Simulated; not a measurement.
The gradient vanishes at this geometry of FeH2.

```xyz
3

Fe     0.0027    -0.0430    -0.5882
H      1.2481     0.0027     0.3010
H     -1.2508     0.0401     0.2872
```
Charge 0, spin multiplicity 1.

**Question.** Minimum or saddle, according to CAM-B3LYP/def2-TZVP, unrestricted as run?

**Answer.** Minimum. Harmonic wavenumbers (cm⁻¹): 609, 1834, 1852. At this level the state lies 152.6 kJ/mol above the end found at multiplicity 5. With <S²> = 1.28, this M_S = 0 solution mixes singlet and higher spin states and is not a pure singlet.
